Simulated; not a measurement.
Values are calculated unless marked as measured or tabulated.
Es55+, configuration [Kr] 4d8 (the NIST ground configuration). Level of theory: Dirac Kohn-Sham, relativistic LDA (MacDonald-Vosko exchange, VWN5 correlation), spin-unpolarised, spherical densities, finite nucleus; open shells fill j = l - 1/2 first; Fermi nuclear charge, rms radius 5.85 fm (estimated from 0.836 A^(1/3) + 0.57 fm) (a radial shooting solver on a logarithmic mesh with Libxc functionals).

Unscreened Slater integrals over Kohn-Sham orbitals (eV). Large and small components are both included. Empty in this configuration: 5s1/2.

\begin{tabular}{lr}
integral & value \\ \hline
F0(4d5/2,4d5/2) & 85.237 \\
F2(4d5/2,4d5/2) & 43.141 \\
F4(4d5/2,4d5/2) & 29.390 \\
F0(4d5/2,4d3/2) & 86.414 \\
F2(4d5/2,4d3/2) & 43.573 \\
G2(4d5/2,4d3/2) & 43.100 \\
G4(4d5/2,4d3/2) & 29.383 \\
F0(4d5/2,4p3/2) & 84.291 \\
F2(4d5/2,4p3/2) & 42.700 \\
G1(4d5/2,4p3/2) & 52.232 \\
G3(4d5/2,4p3/2) & 33.664 \\
F0(4d5/2,4p1/2) & 88.746 \\
G3(4d5/2,4p1/2) & 35.293 \\
F0(4d5/2,5s1/2) & 61.788 \\
G2(4d5/2,5s1/2) & 7.5245 \\
F0(4d3/2,4d3/2) & 87.668 \\
F2(4d3/2,4d3/2) & 44.143 \\
F0(4d3/2,4p3/2) & 85.407 \\
F2(4d3/2,4p3/2) & 42.977 \\
G1(4d3/2,4p3/2) & 51.443 \\
G3(4d3/2,4p3/2) & 33.315 \\
F0(4d3/2,4p1/2) & 90.135 \\
G1(4d3/2,4p1/2) & 57.429 \\
F0(4d3/2,5s1/2) & 62.208 \\
G2(4d3/2,5s1/2) & 7.1885 \\
F0(4p3/2,4p3/2) & 83.677 \\
F2(4p3/2,4p3/2) & 43.085 \\
F0(4p3/2,4p1/2) & 87.875 \\
G2(4p3/2,4p1/2) & 41.721 \\
F0(4p3/2,5s1/2) & 61.530 \\
G1(4p3/2,5s1/2) & 6.9074 \\
F0(4p1/2,4p1/2) & 93.201 \\
F0(4p1/2,5s1/2) & 63.110 \\
G1(4p1/2,5s1/2) & 6.4965 \\
F0(5s1/2,5s1/2) & 52.542 \\
\end{tabular}

The calculation behind this took 0.11 s (wall time) on one thread (processor not recorded).
